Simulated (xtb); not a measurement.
H₆AgN₂, charge +1, quintet, at a GFN2-xTB geometry of the parent state (such geometries of metal compounds can be far from the true shape) (another spin typed on purpose, not shown lowest); GFN2-xTB in xtb.

xtb was given this input:
```
$ xtb mol.xyz --gfn 2 --chrg 1 --uhf 4 --json

# file mol.xyz
9

Ag    -0.00000000    -0.00000000     0.00000000
N     -1.24067725    -0.67082294     1.77286030
H     -1.65718678     0.11188149     2.27566513
H     -0.69325101    -1.19150804     2.45706103
H     -2.01203145    -1.27912100     1.50100505
N      1.24067725     0.67082294    -1.77286030
H      0.99615131     1.60911881    -2.08706888
H      1.12783478     0.06007285    -2.58104964
H      2.23848315     0.68955590    -1.56561269
```

It wrote (shortened):

```
   ID    Z sym.   atoms
    1   47 Ag     1
    2    7 N      2, 6
    3    1 H      3-5, 7-9

           -------------------------------------------------
          |                Calculation Setup                |
           -------------------------------------------------

           -------------------------------------------------
          |                 G F N 2 - x T B                 |
           -------------------------------------------------

          ...................................................
          :                      SETUP                      :
          :.................................................:
          :  # basis functions                  24          :
          :  # atomic orbitals                  23          :
          :  # shells                           13          :
          :  # electrons                        26          :
          :  max. iterations                   250          :
          :  Hamiltonian                  GFN2-xTB          :
          :  restarted?                      false          :
          :  GBSA solvation                  false          :
          :  PC potential                    false          :
          :  electronic temp.          300.0000000     K    :
          :  accuracy                    1.0000000          :
          :  -> integral cutoff          0.2500000E+02      :
          :  -> integral neglect         0.1000000E-07      :
          :  -> SCF convergence          0.1000000E-05 Eh   :
          :  -> wf. convergence          0.1000000E-03 e    :
          :  Broyden damping             0.4000000          :
          :  net charge                          1          :
          :  unpaired electrons                  4          :
          ...................................................

 iter      E             dE          RMSdq      gap      omega  full diag
   1    -11.5770219 -0.115770E+02  0.106E+01    0.00       0.0  T
   2    -11.8881599 -0.311138E+00  0.115E+01    0.00       1.0  T
   3    -11.9363000 -0.481402E-01  0.848E+00    0.00       1.0  T
   4    -11.6925309  0.243769E+00  0.641E+00    0.00       1.0  T
   5    -11.9704622 -0.277931E+00  0.275E+00    0.00       1.0  T
   6    -11.9758536 -0.539142E-02  0.218E+00    0.00       1.0  T
   7    -11.9792696 -0.341597E-02  0.223E+00    0.00       1.0  T
   8    -11.9813755 -0.210596E-02  0.195E+00    0.00       1.0  T
   9    -12.0007944 -0.194189E-01  0.681E-01    0.00       1.0  T
  10    -11.9936857  0.710866E-02  0.121E+00    0.00       1.0  T
  11    -11.9963228 -0.263703E-02  0.103E+00    0.00       1.0  T
  12    -11.9976472 -0.132439E-02  0.924E-01    0.00       1.0  T
  13    -12.0017765 -0.412938E-02  0.607E-01    0.00       1.0  T
  14    -11.9260621  0.757144E-01  0.288E+00    0.00       1.0  T
  15    -12.0048279 -0.787657E-01  0.191E-01    0.00       1.0  T
  16    -11.9847031  0.201247E-01  0.146E+00    0.00       1.0  T
  17    -12.0048951 -0.201919E-01  0.156E-01    0.00       1.0  T
  18    -11.9956514  0.924370E-02  0.989E-01    0.00       1.0  T
  19    -12.0044447 -0.879335E-02  0.262E-01    0.00       1.0  T
  20    -12.0047674 -0.322678E-03  0.188E-01    0.00       1.0  T
  21    -12.0046747  0.926859E-04  0.213E-01    0.00       1.0  T
  22    -12.0049413 -0.266532E-03  0.132E-01    0.00       1.0  T
  23    -12.0050932 -0.151910E-03  0.415E-02    0.00       1.0  T
  24    -12.0051090 -0.158399E-04  0.780E-03    0.00       4.3  T
  25    -12.0051088  0.170734E-06  0.874E-03    0.00       3.8  T
  26    -12.0051069  0.191415E-05  0.165E-02    0.00       2.0  T
  27    -12.0051082 -0.125337E-05  0.120E-02    0.00       2.8  T
  28    -12.0051091 -0.948049E-06  0.670E-03    0.00       5.0  T
  29    -12.0051094 -0.299179E-06  0.372E-03    0.00       9.0  T
  30    -12.0051095 -0.125428E-06  0.919E-04    0.00      36.3  T
  31    -12.0051096 -0.804896E-08  0.971E-05    0.00     343.2  T

   *** convergence criteria satisfied after 31 iterations ***

         :::::::::::::::::::::::::::::::::::::::::::::::::::::
         ::                     SUMMARY                     ::
         :::::::::::::::::::::::::::::::::::::::::::::::::::::
         :: total energy             -11.897574202405 Eh    ::
         :: gradient norm              0.077307890496 Eh/a0 ::
         :: HOMO-LUMO gap              0.000000006003 eV    ::
         ::.................................................::
         :: SCC energy               -12.005109835505 Eh    ::
         :: -> isotropic ES            0.113204027364 Eh    ::
         :: -> anisotropic ES         -0.003495303516 Eh    ::
         :: -> anisotropic XC          0.005028378678 Eh    ::
         :: -> dispersion             -0.002601147202 Eh    ::
         :: repulsion energy           0.107535633101 Eh    ::
         :: add. restraining           0.000000000000 Eh    ::
         :: total charge               1.000000000001 e     ::
         :::::::::::::::::::::::::::::::::::::::::::::::::::::

           -------------------------------------------------
          |                Property Printout                |
           -------------------------------------------------

    * Orbital Energies and Occupations

         #    Occupation            Energy/Eh            Energy/eV
      -------------------------------------------------------------
         1        2.0000           -0.8455807             -23.0094
       ...           ...                  ...                  ...
         3        2.0000           -0.7452446             -20.2791
         4        2.0000           -0.7452445             -20.2791
         5        2.0000           -0.7415105             -20.1775
         6        2.0000           -0.7415104             -20.1775
         7        2.0000           -0.7284038             -19.8209
         8        1.8853           -0.6829668             -18.5845
         9        1.8853           -0.6829668             -18.5845
        10        1.8375           -0.6825832             -18.5740
        11        1.6959           -0.6818120             -18.5531
        12        1.6959           -0.6818120             -18.5531
        13        1.0000           -0.6694234             -18.2159
        14        1.0000           -0.4596307             -12.5072
        15        0.5000           -0.4054583             -11.0331 (HOMO)
        16        0.5000           -0.4054583             -11.0331 (LUMO)
        17                         -0.2871361              -7.8134
        18                         -0.1267245              -3.4483
        19                         -0.0287130              -0.7813
        20                         -0.0287128              -0.7813
        21                         -0.0220531              -0.6001
        22                         -0.0220528              -0.6001
        23                          0.3381484               9.2015
      -------------------------------------------------------------
                  HL-Gap            0.0000000 Eh            0.0000 eV
             Fermi-level           -0.5432418 Eh          -14.7824 eV

     #   Z          covCN         q      C6AA      α(0)
     1  47 Ag       1.356     0.014   260.032    33.348
     2   7 N        3.257    -0.273    27.041     7.723
     3   1 H        0.860     0.255     0.863     1.455
     4   1 H        0.860     0.255     0.863     1.455
     5   1 H        0.860     0.255     0.863     1.455
     6   7 N        3.257    -0.273    27.041     7.723
     7   1 H        0.860     0.255     0.863     1.455
     8   1 H        0.860     0.255     0.863     1.455
     9   1 H        0.860     0.255     0.863     1.455

 Mol. C6AA /au·bohr⁶  :       1015.073609
 Mol. C8AA /au·bohr⁸  :      47895.246534
 Mol. α(0) /au        :         57.525701

Wiberg/Mayer (AO) data.
largest (>0.10) Wiberg bond orders for each atom

 ---------------------------------------------------------------------------
     #   Z sym  total        # sym  WBO       # sym  WBO       # sym  WBO
 ---------------------------------------------------------------------------
     1  47 Ag   1.273 --     2 N    0.535     6 N    0.535
     2   7 N    3.266 --     4 H    0.894     3 H    0.894     5 H    0.894
                             1 Ag   0.535
     3   1 H    0.931 --     2 N    0.894
     4   1 H    0.931 --     2 N    0.894
     5   1 H    0.931 --     2 N    0.894
     6   7 N    3.266 --     9 H    0.894     8 H    0.894     7 H    0.894
                             1 Ag   0.535
     7   1 H    0.931 --     6 N    0.894
     8   1 H    0.931 --     6 N    0.894
     9   1 H    0.931 --     6 N    0.894
 ---------------------------------------------------------------------------

Topologies differ in total number of bonds
Writing topology from bond orders to xtbtopo.mol

molecular dipole:
                 x           y           z       tot (Debye)
 q only:       -0.000      -0.000       0.000
   full:       -0.000       0.000      -0.000       0.000
molecular quadrupole (traceless):
                xx          xy          yy          xz          yz          zz
 q only:       -1.311       6.360      -9.635     -16.809      -9.088      10.945
  q+dip:       -1.453       7.051     -10.681     -18.634     -10.075      12.134
   full:       -1.530       7.425     -11.248     -19.623     -10.610      12.778

           -------------------------------------------------
          | TOTAL ENERGY              -11.897574202405 Eh   |
          | GRADIENT NORM               0.077307890496 Eh/α |
          | HOMO-LUMO GAP               0.000000006003 eV   |
           -------------------------------------------------

normal termination of xtb
```
